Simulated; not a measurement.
Reactions of `[CH3][GeH]([NH2])[NH2]`.

Gas-phase electronic energies from the program, PBE0-D4/def2-TZVP geometries. CCSD(T)/CBS adds triple-zeta CCSD(T) − MP2 to the extrapolated MP2 energy (def2 sets, frozen cores). DFT in def2-TZVPP. B3LYP here is the variant with VWN-RPA as its local correlation; programs differ in this. For Ge outer-core shells are correlated without core-valence functions, which leaves a few kJ/mol of doubt a bond. Scalar relativity is left out up to krypton. One conformer a species, not always the lowest.

| reaction | CCSD(T)/CBS(def2) (kJ/mol) |
| --- | --- |
| `[CH3][GeH]([NH2])[NH2]` + `[CH3][GeH]([F])[Cl]` → `C[CH2][GeH]([F])[Cl]` + `[NH2][GeH2][NH2]` | 46 |
| `[CH3][GeH]([NH2])[NH2]` + `B[CH2][GeH2][NH2]` → `[CH3][Ge]([NH2])([NH2])[NH2]` + `B[CH2][GeH3]` | -22 |
| `[CH3][GeH]([NH2])[NH2]` + `C[Si](C)(S)Cl` → `[CH3][GeH]([NH2])[Cl]` + `C[Si](C)(N)S` | ? |
| `[CH3][GeH]([NH2])[NH2]` + `C[SiH](F)[SiH2]S` → `[CH3][GeH]([NH2])[SH]` + `C[SiH](F)[SiH2]N` | -21 |
| `[CH3][GeH]([NH2])[NH2]` + `[OH][GeH]([OH])[OH]` → `C[O][GeH]([OH])[OH]` + `[NH2][GeH2][NH2]` | 97 |

Task: Fill in the missing values. (Estimate.)

Result: the program gave: `[CH3][GeH]([NH2])[NH2]` + `C[Si](C)(S)Cl` → `[CH3][GeH]([NH2])[Cl]` + `C[Si](C)(N)S`: -30.6 kJ/mol.

Largest T1 diagnostic: 0.012, for `[OH][GeH]([OH])[OH]`.

Wall-clock times of runs on species here: CCSD(T)/def2-TZVPP single point (15 runs), 4.4 s to 15 min each. They ran on 2 to 4 threads of various AMD EPYC, Arm Neoverse and Intel Xeon processors (where recorded), plus one NVIDIA H100 GPU for 2 of the runs. Some shared hosts and GPUs; development build.
